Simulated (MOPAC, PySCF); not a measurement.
C7H5F3O, SMILES `c1(O)ccc(C(F)(F)F)cc1` (H–O–C–C torsion 0°), neutral singlet in the gas phase. 

Z-matrix (Å, degrees):
```
C
C 1 1.3939
C 2 1.3904 1 120.30
H 2 1.0915 3 119.87 1 179.63
H 3 1.0941 2 120.00 4 -0.12
C 1 1.3980 2 119.50 4 -179.44
C 6 1.3866 1 120.53 2 -0.20
H 7 1.0912 6 121.37 1 179.78
H 6 1.0919 7 119.77 8 0.23
C 3 1.3992 5 119.87 2 -179.76
O 10 1.3447 3 122.68 5 -0.16
H 11 0.9633 10 109.60 3 -0.22
C 1 1.4989 2 120.44 4 2.72
F 13 1.3375 1 111.86 2 -26.24
F 13 1.3378 14 107.60 1 123.07
F 13 1.3405 14 106.80 15 114.21
```
Charge 0, spin multiplicity 1.

All levels are single points at this geometry (PBE0-D3(BJ)/def2-SVP); Pople sets use spherical d functions. Orbital energies aren't observables, and empty levels follow the basis.

```
level                            HOMO (eV)  LUMO (eV)  gap (eV)  dipole (D)  vertical IE, Delta-SCF (eV)
-------------------------------  ---------  ---------  --------  ----------  ---------------------------
PBE-D3(BJ)/def2-TZVP in PySCF        -5.97      -1.63      4.34        3.35                         8.75
PBE0-D3(BJ)/def2-TZVP in PySCF       -7.06      -0.76      6.30        3.38                         8.91
ωB97X-D3(BJ)/def2-TZVP in PySCF      -9.23       1.30     10.53        3.31                         9.01
B3LYP/6-311+G** in PySCF             -6.95      -1.06      5.89        3.46                            –
BP86/6-31G* in PySCF                 -5.66      -1.22      4.44        3.12                            –
M06-2X/6-31G* in PySCF               -7.92       0.50      8.42        3.20                            –
PBE/6-31G* in PySCF                  -5.55      -1.12      4.43        3.10                         8.43
SVWN5/6-31G* in PySCF                -5.74      -1.33      4.40        3.21                         8.67
HF/3-21G in PySCF                    -9.33       3.25     12.57        3.57                            –
HF/6-31G* in PySCF                   -9.05       3.32     12.37        3.26                            –
HF/STO-3G in PySCF                   -7.10       6.71     13.80        2.42                            –
PM6 in MOPAC                         -9.78      -0.47      9.30        3.17                            –
PM7 in MOPAC                         -9.93      -0.61      9.33        3.30                            –
```
